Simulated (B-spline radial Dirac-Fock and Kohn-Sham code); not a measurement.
**Form factor and incoherent scattering function of I⁵⁺**

System: iodine as I⁵⁺ in the configuration [Kr] 4d10 5s2, inside a Watson sphere of charge -5 and radius 2 Å (a model of the Madelung potential; inside it an electron's potential energy is raised by 36.0 eV).

The run's input, task.json:

```json
{"items": [{
  "Z": 53,
  "q": 5,
  "cfg": [[1, 0, 2], [2, 0, 2], [2, 1, 6], [3, 0, 2], [3, 1, 6], [3, 2, 10], [4, 0, 2], [4, 1, 6], [4, 2, 10], [5, 0, 2]],
  "A": 127,
  "rrms": 4.75,
  "watson": [-5, 2.0],
  "do": ["scatter"],
  "s": [0.0, 0.05, 0.1, 0.15, 0.2, 0.25, 0.3, 0.35, 0.4, 0.45, 0.5, 0.6, 0.7, 0.8, 0.9, 1.0, 1.1, 1.2, 1.4, 1.6, 1.8, 2.0, 2.5, 3.0, 3.5, 4.0, 5.0, 6.0],
  "pz": [0, 0.1, 0.15, 0.21, 0.31, 0.45, 0.66, 0.97, 1.4, 2.1, 3.0, 4.4, 6.4, 9.3, 14.0, 20.0, 29.0, 42.0, 62.0, 90.0, 130.0],
  "hv_scatter": [1000, 2000, 8047.8, 10000, 17479.3, 20000, 50000, 500000]
}]}
```

Command: `python xray_run.py task.json out`

These are calculated numbers from an atomic code on a B-spline grid; the model is configuration-average Dirac-Fock orbitals. f₀ is the Fourier transform of the spherical electron density, S the Waller-Hartree incoherent function, and s = sin θ/λ.

```
s (Å⁻¹)      f₀       S
      0  48.000   0.000
   0.05  47.563   0.523
    0.1  46.315   1.888
   0.15  44.426   3.655
    0.2  42.117   5.462
   0.25  39.601   7.175
    0.3  37.047   8.806
   0.35  34.567  10.390
    0.4  32.229  11.928
   0.45  30.071  13.405
    0.5  28.107  14.810
    0.6  24.773  17.430
    0.7  22.173  19.863
    0.8  20.171  22.115
    0.9  18.600  24.135
      1  17.305  25.890
    1.1  16.163  27.397
    1.2  15.100  28.697
    1.4  13.083  30.864
    1.6  11.209  32.666
    1.8   9.571  34.226
      2   8.235  35.592
    2.5   6.142  38.330
      3   5.132  40.345
    3.5   4.477  41.869
      4   3.888  43.043
      5   2.825  44.646
      6   2.065  45.589
```

f₀ starts at the number of electrons, 48, and has fallen to half at s ≈ 0.63 Å⁻¹. The sum of ⟨r²⟩ over the electrons is 24.05 bohr².
